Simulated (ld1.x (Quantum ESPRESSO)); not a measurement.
Pseudopotential generation for Cr: TM, PBEsol, non-relativistic.

ld1.x (Quantum ESPRESSO) 7.5 input, shortened:

```
&input
   title='Cr', zed=24., rel=0, dft='PBESOL', iswitch=3,
   config='[Ar] 3d4 4s2 4p0'
 /
 &inputp
   pseudotype=2, tm=.true., lloc=-1, rcloc=1.05,
   nlcc=.true., new_core_ps=.true.
 /
3
3S  1  0   2.00   0.00  1.25  1.25  0.0
3P  2  1   6.00   0.00  1.40  1.40  0.0
3D  3  2   4.00   0.00  1.80  1.80  0.0
 &test
   configts(1)='3s2 3p6 3d4 4s2 4p0'
 /
```

Occupied shells without a wave of their own: 4s. They enter only through the test configuration that unscreens the potential, and ld1.x also counts them in the model core charge.

All-electron outer shells of the reference configuration (PBEsol, non-relativistic, ld1.x):

| shell | level (eV) | outermost node (bohr) | outermost maximum (bohr) |
| --- | --- | --- | --- |
| 2p | -563.11 | – | 0.20 |
| 3s | -76.38 | 0.36 | 0.79 |
| 3p | -48.95 | 0.33 | 0.80 |
| 3d | -6.22 | – | 0.82 |
| 4s | -4.86 | 1.12 | 2.64 |
| 4p | -1.41 | 1.23 | 3.52 |

What the tests gave:

| Property | Result |
| --- | --- |
| Cutoffs needed | 90 Ry and 140 Ry (the cutoffs (Ry, on a coarse ladder) from which the occupation-weighted sum of valence levels, in a spherical-Bessel basis at the reference potential, stays within 10 and 1 mRy of its value at 400 Ry) |
| Ghost test | no extra level below or beside the all-electron valence levels (s, p, d, f tested) (spherical-Bessel basis up to 400 Ry, 20 bohr box) |
| Largest excitation error | -1503 meV (all-electron minus pseudo) for 3s2 3p6 3d4 4s0 4p0, out of 7 test configurations |

ld1.x takes every shell without a wave as core, so the model core holds the 4s electrons as well and exchange and correlation see them twice. This cancels in the reference configuration, but the file is broken for other ones, and its errors say nothing about a proper core correction.

Generation and tests took about 1.1 s on one core of a shared server CPU.
